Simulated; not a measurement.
Species: Es21+. Configuration: [Xe] 4f14 5d10. All-electron calculation, Dirac Kohn-Sham, LDA (Slater exchange, Perdew-Wang correlation), spin-unpolarised, spherical densities, finite nucleus; Fermi nuclear charge, rms radius 5.85 fm (estimated from 0.836 A^(1/3) + 0.57 fm). Program: a radial shooting solver on a logarithmic mesh with Libxc functionals.

Unscreened Slater integrals over Kohn-Sham orbitals (hartree). Large and small components are both included. Empty in this configuration: 6s1/2.

integral            value
F0(5d5/2,5d5/2)    1.2653
F2(5d5/2,5d5/2)   0.67282
F4(5d5/2,5d5/2)   0.46408
F0(5d5/2,5d3/2)    1.2826
F2(5d5/2,5d3/2)   0.68066
G2(5d5/2,5d3/2)   0.67771
G4(5d5/2,5d3/2)   0.46754
F0(5d5/2,5p3/2)    1.3172
F2(5d5/2,5p3/2)   0.69846
G1(5d5/2,5p3/2)   0.88315
G3(5d5/2,5p3/2)   0.56237
F0(5d5/2,5p1/2)    1.3767
G3(5d5/2,5p1/2)   0.51413
F0(5d5/2,6s1/2)   0.99324
G2(5d5/2,6s1/2)   0.18028
F0(5d3/2,5d3/2)    1.3011
F2(5d3/2,5d3/2)   0.69064
F0(5d3/2,5p3/2)    1.3377
F2(5d3/2,5p3/2)   0.71207
G1(5d3/2,5p3/2)   0.90438
G3(5d3/2,5p3/2)   0.57682
F0(5d3/2,5p1/2)    1.4016
G1(5d3/2,5p1/2)   0.86170
F0(5d3/2,6s1/2)    1.0002
G2(5d3/2,6s1/2)   0.16396
F0(5p3/2,5p3/2)    1.3788
F2(5p3/2,5p3/2)   0.74244
F0(5p3/2,5p1/2)    1.4507
G2(5p3/2,5p1/2)   0.71979
F0(5p3/2,6s1/2)    1.0139
G1(5p3/2,6s1/2)   0.12129
F0(5p1/2,5p1/2)    1.5430
F0(5p1/2,6s1/2)    1.0385
G1(5p1/2,6s1/2)  0.096891
F0(6s1/2,6s1/2)   0.87142

The calculation behind this took 0.15 s (wall time) on one thread (processor not recorded).
